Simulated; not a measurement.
Geometry (Å), basis STO-3G:
```xyz
18

C     -0.16623    -1.89581     0.35473
C      1.13842    -1.48841    -0.32843
C      1.70676    -0.11949     0.10430
C      1.08371     1.06598    -0.54833
S     -0.49726     1.67014    -0.27282
C     -1.31040     0.38752     0.72772
C     -1.38508    -1.00655     0.10196
H      0.00480    -1.95193     1.43621
H     -0.41642    -2.91201     0.03691
H      1.00633    -1.48776    -1.41413
H      1.88610    -2.25488    -0.10336
H      2.77277    -0.09871    -0.13295
H      1.64108    -0.04949     1.19871
H      1.64060     1.65114    -1.26659
H     -0.83902     0.34752     1.71170
H     -2.31186     0.79586     0.87014
H     -1.57224    -0.91225    -0.97091
H     -2.25917    -1.50907     0.52774
```

Output of a run of the program:

```
Functional definition: PBE0
integrals: 0.02 GiB planned
687 factors; integrals over basis functions are off by at most 4.9e-5 eV
0.10 GiB of the device are held for the grids
0.18 GiB of device memory are held for the factors and their scratch space
mean field: 0.21 GiB planned
mean field evaluation 1: about -17028.6262 eV, gradient 8.5e0 eV
mean field evaluation 2: about -17028.8161 eV, gradient 8.5e0 eV
mean field evaluation 4: about -17029.2893 eV, gradient 3.9e-1 eV
mean field evaluation 8: about -17029.2576 eV, gradient 1.5e-2 eV
mean field -17029.25760190 eV, -625.8136740244 hartree, gradient 3.4e-5 eV, S^2 0.753893; 0 other end points of the search recorded, 0 dependent functions left out
reference -17029.25762285 eV, -625.8136747942 hartree; 32, 31 occupied and 18, 19 virtual orbitals, 687 factors
Total energy: -17029.25762285 eV, -625.8136747942 hartree
```

Task: Write an input that produces this run.

Result: One answer among several that fit: 
Input:
```yaml
crystal:
  periodic: [false, false, false]
  atoms:
    - {symbol: C, position_ang: [-0.16622728, -1.89581337, 0.35473383]}
    - {symbol: C, position_ang: [1.13842305, -1.48841325, -0.32843155]}
    - {symbol: C, position_ang: [1.70676428, -0.11949039, 0.10430052]}
    - {symbol: C, position_ang: [1.08371086, 1.06598301, -0.54832793]}
    - {symbol: S, position_ang: [-0.49725505, 1.67013516, -0.27282151]}
    - {symbol: C, position_ang: [-1.31040105, 0.38751800, 0.72771754]}
    - {symbol: C, position_ang: [-1.38508446, -1.00655081, 0.10195587]}
    - {symbol: H, position_ang: [0.00480141, -1.95192635, 1.43620516]}
    - {symbol: H, position_ang: [-0.41642078, -2.91200626, 0.03691133]}
    - {symbol: H, position_ang: [1.00633152, -1.48775574, -1.41413029]}
    - {symbol: H, position_ang: [1.88609873, -2.25487578, -0.10336221]}
    - {symbol: H, position_ang: [2.77276968, -0.09870946, -0.13294523]}
    - {symbol: H, position_ang: [1.64107917, -0.04948582, 1.19870635]}
    - {symbol: H, position_ang: [1.64059526, 1.65113621, -1.26658725]}
    - {symbol: H, position_ang: [-0.83901886, 0.34752012, 1.71169602]}
    - {symbol: H, position_ang: [-2.31185877, 0.79586383, 0.87013873]}
    - {symbol: H, position_ang: [-1.57223595, -0.91224814, -0.97091388]}
    - {symbol: H, position_ang: [-2.25917298, -1.50907429, 0.52773592]}
basis:
  gaussian:
    orbitals: STO-3G
hamiltonian:
  xc: {name: PBE0}
magnetization: {spin_polarized: true, initial_magnetization: 1}
```
